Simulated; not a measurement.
Coulomb parameter of the 5f shell of neutral mendelevium in the model configuration [Rn] 5f11.5 7s2 7p1.5, as a second difference U = [E(n + 0.5) + E(n - 0.5) - 2 E(n)] / (0.5)^2 with all orbitals relaxed. "Bare": the charge of the atom changes with n. "Screened": the 7p shell takes up the change at fixed total charge, which measures U(5f,5f) + U(7p,7p) - 2 U(5f,7p). Calculated with a radial shooting solver on a logarithmic mesh with Libxc functionals: scalar-relativistic Kohn-Sham, PBE, spin-unpolarised, spherical densities, finite nucleus; Fermi nuclear charge, rms radius 5.89 fm (estimated from 0.836 A^(1/3) + 0.57 fm).

| case | configuration | E - E(n) (eV) |
|---|---|---|
| start | [Rn] 5f11.5 7s2 7p1.5 | 0.000 |
| bare +0.5 | [Rn] 5f12 7s2 7p1.5 | -7.036 |
| bare -0.5 | [Rn] 5f11 7s2 7p1.5 | 10.235 |
| screened +0.5 | [Rn] 5f12 7s2 7p1 | -6.506 |
| screened -0.5 | [Rn] 5f11 7s2 7p2 | 8.270 |

U(bare) = 12.799 eV, U(screened by 7p) = 7.057 eV, against the Slater integral F0(5f,5f) = 24.234 eV with frozen orbitals. The step up makes a negative ion, whose loosely bound charge lowers the bare value.

Cost: 5 timed runs behind this needed 0.2 to 0.21 s of wall time each (median 0.21 s), on one thread (processor not recorded).
